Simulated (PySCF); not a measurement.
## Magnetisability: `InChI=1S/C4H7O2P/c1-3-7(5,6)4-2/h1H,4H2,2H3,(H,5,6)`

Geometry:
| atom | x (Å) | y (Å) | z (Å) |
| --- | --- | --- | --- |
| C1 | 1.959 | 1.972 | 0.353 |
| C2 | 1.443 | 0.907 | 0.548 |
| P3 | 0.698 | -0.659 | 0.949 |
| O4 | 1.201 | -1.282 | 2.177 |
| O5 | 1.007 | -1.569 | -0.345 |
| C6 | -1.100 | -0.346 | 0.843 |
| C7 | -1.496 | 0.219 | -0.510 |
| H8 | 2.408 | 2.904 | 0.161 |
| H9 | 1.605 | -2.267 | -0.071 |
| H10 | -1.358 | 0.339 | 1.653 |
| H11 | -1.593 | -1.301 | 1.042 |
| H12 | -2.572 | 0.373 | -0.560 |
| H13 | -1.202 | -0.464 | -1.302 |
| H14 | -1.000 | 1.172 | -0.680 |

Method used: PySCF, GIAO PBE0/pcSseg-1 magnetisability, rotational g tensor and spin-rotation constants, non-relativistic, gas phase. Geometry: GFN2-xTB.

Problem. What are the magnetisability and the molar susceptibility?

Solution. Isotropic -1203 × 10⁻³⁰ J/T², or -72.5 × 10⁻⁶ cm³/mol; principal values -1241, -1202, -1167 × 10⁻³⁰ J/T², anisotropy 64 × 10⁻³⁰ J/T² (root of half the summed squared differences of the principal values). The susceptibility is in cgs units.

Problem. Split it along the inertial axes a, b, c into diamagnetic and paramagnetic parts about the centre of mass, with the quadrupole moment.

Solution. 
| axis | χ (10⁻⁶ cm³/mol) | diamagnetic (10⁻⁶ cm³/mol) | paramagnetic (10⁻⁶ cm³/mol) | summed x² of all electrons (Å²) | quadrupole Θ (D Å) |
| --- | --- | --- | --- | --- | --- |
| a | -72.1 | -593.5 | 521.4 | 108.6 | +6.12 |
| b | -73.9 | -645.6 | 571.7 | 96.3 | -1.75 |
| c | -71.4 | -869.6 | 798.2 | 43.5 | -4.37 |

Anisotropies 2χaa − χbb − χcc = +1.0 and 2χbb − χaa − χcc = -4.2 × 10⁻⁶ cm³/mol. Θ is traceless in Buckingham's convention.

Problem. And the rotational g tensor?

Solution. 
| axis | rotational constant (GHz) | g | nuclear part | electronic part |
| --- | --- | --- | --- | --- |
| a | 2.3874 | -0.0168 | 0.5680 | -0.5847 |
| b | 2.1902 | -0.0088 | 0.5795 | -0.5883 |
| c | 1.5512 | -0.0069 | 0.5747 | -0.5817 |

Asymmetric top; isotopes 12C, 1H, 16O, 31P; no vibrational averaging.

Timing: the PySCF run behind this (14 atoms in its input) took 21 s on one thread of Arm Neoverse V2, with a peak memory of 0.76 GiB. The host was shared, so the time is rough.
